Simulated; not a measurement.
A made-up structure of CH5BOSi, singlet:

B1  (0.203, 1.886, -0.723)
Si2  (0.015, -0.008, 0.376)
C3  (-0.230, -1.662, -0.564)
O4  (0.105, 0.100, 2.207)
H5  (0.138, 1.811, -2.056)
H6  (0.375, 3.071, -0.133)
H7  (-0.347, -2.775, -0.091)
H8  (-0.274, -1.609, -1.778)
H9  (0.015, -0.815, 2.763)
(Å)

It is relaxed with PBE-D4/def2-SVP and then PBE0-D4/def2-TZVP. Atoms count as bonded within 1.22 times the sum of their covalent radii (H–H: 0.88 Å). The end point is not checked to be a true minimum.

**Question.** Does its bonding change? (A judgement: the text doesn't fix the answer.)

**Answer.** Computed: No: no bond forms or breaks.

Where it ends: The first stage lowers the energy by 1.83 eV in 6 steps. It ends as CH₅BOSi ([BH2][Si]([CH2])[OH]):
B1  (0.181, 1.683, -0.645)
Si2  (0.013, -0.007, 0.336)
C3  (-0.205, -1.484, -0.504)
O4  (0.094, 0.090, 1.971)
H5  (0.123, 1.617, -1.836)
H6  (0.335, 2.742, -0.119)
H7  (-0.311, -2.478, -0.083)
H8  (-0.245, -1.435, -1.588)
H9  (0.013, -0.727, 2.469)
(Å)

Labels in which every atom is bracketed show which atoms are joined, not bond orders.

For scale, one of the runs: PBE0-D4/def2-TZVP relaxation, 160 basis functions, launched by `dft run in.yaml --threads 2 --pin off --events-out ev --progress --plain --max-ram 4352MiB`. The run took about 38 s on 2 CPU threads of an Arm Neoverse V1 (shared host).
